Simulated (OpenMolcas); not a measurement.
Ti2+ in a ligand field

Ti2+ with 6 ligands (hydrogen cyanide (N-bound)) in octahedral coordination (Oh) at 2.24 Å. Ligand basis ANO-RCC-VDZP.

- Program: OpenMolcas 26.06
- Method: SS-CASPT2, IPEA 0.25 Eh, imaginary shift 0.1 Eh (closed shells correlated: 3s 3p and the ligand valence shells)
- Basis: ANO-RCC-VTZP [6s5p3d2f1g]
- Scalar Hamiltonian: DKH2, point nucleus
- Active space: 2 electrons in 5 orbitals (3d)
- State averaging: 2S+1 = 3 even, 10 roots; 2S+1 = 1 even, 15 roots
- Spin-orbit coupling: state interaction with AMFI integrals over the reference wave functions

The lowest spin-free states (labels of O, the rotations of Oh), above the lowest:

```json
{"State": "3T1", "Degeneracy": "3", "E (cm-1)": "0"}
{"State": "1T2", "Degeneracy": "3", "E (cm-1)": "7270"}
{"State": "1E", "Degeneracy": "2", "E (cm-1)": "7710"}
{"State": "3T2", "Degeneracy": "3", "E (cm-1)": "14860"}
{"State": "1A1", "Degeneracy": "1", "E (cm-1)": "15770"}
{"State": "3T1", "Degeneracy": "3", "E (cm-1)": "23080"}
{"State": "1T2", "Degeneracy": "3", "E (cm-1)": "23430"}
{"State": "1T1", "Degeneracy": "3", "E (cm-1)": "26640"}
{"State": "3A2", "Degeneracy": "1", "E (cm-1)": "31030"}
{"State": "1E", "Degeneracy": "2", "E (cm-1)": "41880"}
{"State": "1A1", "Degeneracy": "1", "E (cm-1)": "53610"}
```

The lowest levels with spin-orbit coupling:

| E (cm-1) | Degeneracy | Label | 2S+1 |
| --- | --- | --- | --- |
| 0 | 2 | E | 3 |
| 2 | 3 | T2 | 3 |
| 160 | 3 | T1 | 3 |
| 230 | 1 | A1 | 3 |
| 7350 | 3 | T2 | 1 |
| 7790 | 2 | E | 1 |
| 14880 | 1 | A2 | 3 |
| 14910 | 3 | T2 | 3 |
| 14960 | 3 | T1 | 3 |
| 14970 | 2 | E | 3 |
| 15850 | 1 | A1 | 1 |
| 23070 | 1 | A1 | 3 |
| 23110 | 3 | T1 | 3 |
| 23190 | 3 | T2 | 3 |
| 23210 | 2 | E | 3 |
| 23530 | 3 | T2 | 1 |
| 26720 | 3 | T1 | 1 |
| 31110 | 3 | T2 | 3 |
| 41970 | 2 | E | 1 |
| 53700 | 1 | A1 | 1 |

Powder χT (cm3 K/mol): 0.0978 at 2 K, 0.157 at 10 K, 0.397 at 50 K, 0.659 at 100 K, 0.958 at 200 K, 1.1 at 300 K. The effective moment at 300 K is 2.828 √(χT) = 2.97 μB.

The lowest level has 2S+1 = 3, for which the spin-only value is χT = S(S+1) / 2 = 1.000 cm3 K/mol (g = 2). The computed 1.099 at 300 K differs by +0.099, through orbital momentum, spin-orbit coupling and any other state in reach. With a threefold ground state the orbital momentum is unquenched, so the spin-only value is not expected to hold.

A least-squares ligand-field fit to the states below 45000 cm-1, each weighted by its degeneracy and with a free common offset, gives 10Dq = 16891 cm-1, B = 621 cm-1 and C = 1827 cm-1 (C/B = 2.94), with an rms deviation of 552 cm-1.

Roots that are degenerate in the reference are averaged as groups; the widest CASPT2 spread within a group is 450 cm-1 (the 3-fold group of multiplicity 1 near 23400 cm-1 above the lowest state of its run). Shifts and gaps below about the spread of the groups concerned are not significant. Over all roots computed the reference weight is 0.56 to 0.58; a low but even weight reflects the number of correlated electrons. An orbital triplet at a regular site is open to Jahn-Teller coupling, which can distort the site and quench the lowest spin-orbit gaps and is left out. Ligand-to-metal charge-transfer states are missing. With no ligand orbital active B as a rule stays too high, so bands that hang on it stand too high and its fall with covalency is understated. With one d shell and no ligand orbital active, 10Dq can be off by tens of per cent for divalent 3d ions, low with halides held by bare charges and at times high in hosts. No π* orbital is active, which lowers the field, and the bond length is a model value, so 10Dq can be off either way by tens of per cent, and charge-transfer states below the high d-d states are missing. No measured value stands beside these numbers; the geometry was imposed, not optimised, and the real ion may take another.

Cost: the OpenMolcas run behind this (19 atoms in its input) took 10 min on one thread of Arm Neoverse V1. Launch command: `OMP_NUM_THREADS=1 MOLCAS_MEM=2457 MOLCAS_PROJECT=a pymolcas a.inp > a.log`. The machine was shared with other jobs.
